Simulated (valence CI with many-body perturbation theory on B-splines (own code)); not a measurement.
**Questions on No XC**

Method: configuration interaction combined with many-body perturbation theory (CI+MBPT): three valence electrons over a frozen Dirac-Fock core [Ne], a basis of 11 s, 11 p, 10 d, 8 f, 5 g, 2 h functions for each j, with the one-electron correlation potential Σ1 (screened to all orders), the two-electron term Σ2, the three-electron term Σ3, Breit, model QED; selected single and double excitations, second order for the rest, scaled by the run's own slope (own B-spline code, finite nucleus).

No measured spectrum was set against this ion. As an estimate, large intervals hold to a few tenths of a per cent, small ones and those within an open d or f shell to about a per cent.

Levels are named by their leading jj configuration (3d3/2^4 stands for four electrons in 3d with j = 3/2), which in mixed levels can hold well under half, so a name can repeat and another be missing.

Rates and lifetimes use the calculated energies. Strong lines usually hold to 10 to 20 %, long lifetimes can be off by a factor of two.

(1) What is the ground level?

(2) Among levels below 7999.3 eV, which E1 lines absorb most strongly from the ground level?

(3) How well does LS coupling describe the low levels?

(4) Name the longest-lived excited levels whose lifetime is computed, and their main decay.

(5) What is the ionisation energy?

## Answers

(1) (3s^2 3p1/2) J=1/2, composition 100 % 3s2 3p 2P°, g = 0.624.

(2) to (3s^2 3d3/2) J=3/2 at 0.5720 nm, f = 0.931; to (3s 3p1/2 3p3/2) J=1/2 at 0.5853 nm, f = 0.336; to (3s^2 4d3/2) J=3/2 at 0.1566 nm, f = 0.210.

(3) Among the lowest 20 levels the leading LS term, summed over configurations, holds 60 % on average. For single configurations the figures are 56 % in LS and 92 % in jj coupling. Terms mix most in the J = 5/2 level at 3091.6 eV, where the leading one holds 37 %.

(4) (3s 3p3/2 3d5/2) J=9/2 at 4520.0 eV lives 35.9 ps, mostly by M1 to (3s 3p1/2 3d5/2) J=7/2; (3s 3p1/2 3p3/2) J=5/2 at 2072.5 eV lives 24.9 ps, mostly by E1 to (3s^2 3p3/2) J=3/2.

(5) 15177 eV; NIST lists 15200 ± 300 eV (theoretical).

Time and hardware: the run behind this took 52 s (wall time) on one thread of Intel Xeon Platinum 8559C (Emerald Rapids). The host was shared, so the time is rough.
